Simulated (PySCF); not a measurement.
# MSi for M along the sixth-period p block

CCSD(T) with double-zeta basis sets in PySCF, for the lowest determinant that a PBE0 search found; no spin–orbit coupling. De refers to high-spin ground-configuration atoms.

```csv
M,basis,"reference, frozen orbitals",state (unpaired electrons),Re (Å),ωe (cm⁻¹),De (eV)
Tl,def2-SVP,"UHF, 9","quartet (σ ↑, π ↑↑)",2.697,237,1.89
Pb,def2-SVP,"UHF, 9",triplet (π ↑↑),2.620,308,2.04
Bi,def2-SVP,"UHF, 9",doublet (π ↑),2.507,354,1.94
At,cc-pV(D+d)Z/cc-pVDZ-PP,"UHF, 9",doublet (π ↑),2.579,324,2.53
```

Question: By what factor does the harmonic wavenumber vary along the series?

Answer: At CCSD(T) it runs from 237 cm⁻¹ (TlSi) to 354 cm⁻¹ (SiBi), a factor of 1.49.

The rows differ in basis set, which adds steps of its own.

The state changes along the series, so neighbouring rows are not always alike in their bonding.

Correlated steps freeze 9 core orbitals. Correlated levels converge slowly with the basis: in double zeta they bind strong bonds too weakly, by up to about 1 eV, and carry superposition errors of some tenths. These are scalar-relativistic numbers at best; spin–orbit coupling would shift them, the dissociation energy most. States were picked by a PBE0 search and need not be the measured ground states.
